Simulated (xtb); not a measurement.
Br$_{4}$Hf, singlet, from a rough starting geometry (GFN-xTB shapes and energies of metal compounds can be far from the true ones).

The xtb input:
```
$ xtb mol.xyz --gfn 2 --opt vtight --json

# file mol.xyz
5

Hf    -0.04878949     0.00409073    -0.03583901
Br     1.95716927    -0.54233239    -1.42635566
Br     0.76497478     0.29691025     2.31562411
Br    -1.00101675     2.04636784    -0.80647548
Br    -1.68889164    -1.85366688    -0.10681542
```

### Question
Give the total energy at the end of the optimisation at the level GFN2-xTB in xtb 6.7.1.

### Answer
-18.0793 Eh

### Question
What is the computed HOMO-LUMO gap (GFN2-xTB)?

### Answer
3.11 eV

### Question
Predict the dipole moment from GFN2-xTB.

### Answer
0.00 D
